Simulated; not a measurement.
Reaction (formal exchange of groups at the Se–Si bond): `CO[SiH](F)[SeH]` + `C#CO` → `OC#C[SeH]` + `CO[SiH2]F`

Calculated with an electronic-structure code (gas phase, PBE0-D4/def2-TZVP geometries, no zero-point term in ΔE). CBS: MP2 limit from def2 TZ/QZ plus the TZ coupled-cluster correction, frozen cores. This one scheme is used for every species. Functionals use def2-TZVPP. B3LYP here is the variant with VWN-RPA as its local correlation; programs differ in this. HSE06 is defined as in plane-wave codes. For Se outer-core shells are correlated without core-valence functions, which leaves a few kJ/mol of doubt a bond. Scalar relativity is left out up to krypton. Each species was taken in one conformer, which may not be the lowest.

`CO[SiH](F)[SeH]`:

```xyz
10

C     0.326   -1.211   -0.928
O     0.711    0.100   -0.572
Si   -0.222    1.207    0.157
F     0.748    2.438    0.406
Se   -1.115    0.456    2.098
H    -0.392   -1.199   -1.754
H     1.219   -1.746   -1.250
H    -0.121   -1.738   -0.080
H    -1.356    1.660   -0.676
H     0.201    0.035    2.599
```

`C#CO`:

Cartesian coordinates in Å:
```
C -1.040 0.180 -0.351
C 0.126 0.047 -0.112
O 1.408 -0.066 0.078
H -2.076 0.296 -0.557
H 1.583 -0.457 0.942
```

`OC#C[SeH]`:

Cartesian coordinates in Å:
```
O 1.616 -0.914 -0.919
C 0.629 -0.411 -0.241
C -0.225 0.117 0.424
Se -1.514 0.738 1.546
H 1.285 -1.506 -1.606
H -1.792 1.976 0.796
```

`CO[SiH2]F`:

Cartesian coordinates in Å:
```
C -1.079 0.146 -0.840
O 0.323 0.164 -0.677
Si 1.107 -0.153 0.708
F 0.885 1.014 1.775
H -1.518 1.091 -0.508
H -1.298 0.009 -1.900
H -1.541 -0.674 -0.279
H 2.544 -0.212 0.382
H 0.577 -1.387 1.338
```

| level | ΔE (kJ/mol) | difference from CCSD(T)/CBS |
| --- | --- | --- |
| LDA (SPW92) | 100.5 | -8.1 |
| PBE-D4 | 99.6 | -9.0 |
| revPBE-D4 | 99.1 | -9.5 |
| BLYP-D4 | 97.2 | -11.4 |
| r2SCAN-D4 | 105.6 | -3.0 |
| B97M-V | 101.4 | -7.2 |
| PBE0-D4 | 103.6 | -5.0 |
| B3LYP-D4 | 100.7 | -7.9 |
| r2SCANh-D4 | 106.6 | -2.0 |
| r2SCAN0-D4 | 107.8 | -0.8 |
| HSE06-D4 | 103.3 | -5.3 |
| BHLYP-D4 | 105.2 | -3.4 |
| ωB97M-V | 105.7 | -2.9 |
| B2PLYP | 97.4 | -11.2 |
| PBE-QIDH | 102.6 | -6.0 |
| PBE | 96.0 | -12.6 |
| revPBE | 93.3 | -15.3 |
| BLYP | 90.2 | -18.4 |
| r2SCAN | 104.8 | -3.8 |
| B3LYP | 94.8 | -13.8 |
| r2SCANh | 105.7 | -2.9 |
| r2SCAN0 | 106.7 | -1.9 |
| HSE06 | 100.2 | -8.4 |
| BHLYP | 99.2 | -9.4 |
| CAM-B3LYP | 97.1 | -11.5 |
| RPA@PBE/def2-TZVPP | 90.9 | -17.7 |
| HF/def2-SVP | 94.4 | -14.2 |
| MP2/def2-SVP | 94.8 | -13.8 |
| CCSD/def2-SVP | 93.4 | -15.2 |
| CCSD(T)/def2-SVP | 91.9 | -16.7 |
| HF/def2-TZVPP | 100.2 | -8.4 |
| MP2/def2-TZVPP | 99.8 | -8.8 |
| SCS-MP2/def2-TZVPP | 94.8 | -13.8 |
| CCSD/def2-TZVPP | 99.9 | -8.7 |
| CCSD(T)/def2-TZVPP | 99.4 | -9.2 |
| MP2/def2-QZVPP | 105.0 | -3.6 |
| SCS-MP2/def2-QZVPP | 99.6 | -9.0 |
| HF/CBS(def2) | 100.0 | -8.6 |
| MP2/CBS(def2) | 109.0 | 0.4 |
| CCSD/CBS(def2) | 109.1 | 0.5 |
| CCSD(T)/CBS | 108.6 | 0 |

Largest T1 diagnostic among the species: 0.013.

At CCSD(T), def2-SVP lies −16.7 kJ/mol from the extrapolated value and def2-TZVPP −9.2 kJ/mol. The D4 term adds +5.9 kJ/mol with B3LYP and +3.2 kJ/mol with PBE0; it sums over pairs of atoms, weighted by their polarisabilities, and B3LYP, whose exchange is more repulsive, gets the larger term. From BLYP to BHLYP (50 % exact exchange), in def2-TZVPP and without D4, ΔE moves by +9.0 kJ/mol.

CCSD(T)/CBS has its own doubt, a few kJ/mol and more with outer-core shells, so smaller differences from it don't rank the levels.

Wall-clock times of runs on species here (5 to 10 atoms): BLYP-D4/def2-TZVPP single point (4 runs), 0.4 to 2.4 s each; PBE0-D4/def2-TZVPP single point (4 runs), 0.45 to 3.1 s each; r2SCAN-D4/def2-TZVPP single point (4 runs), 1 to 6 s each; B97M-V/def2-TZVPP single point (4 runs), 1.4 to 11 s each; PBE0-D4/def2-TZVP relaxation (4 runs), 3.5 to 38 s each; PBE0-D4/def2-TZVP vibrational analysis (4 runs), 10 s to 2.1 min each. They ran on 2 to 4 threads of various AMD EPYC, Arm Neoverse and Intel Xeon processors (where recorded). Some hosts were shared, and the program was a development build.
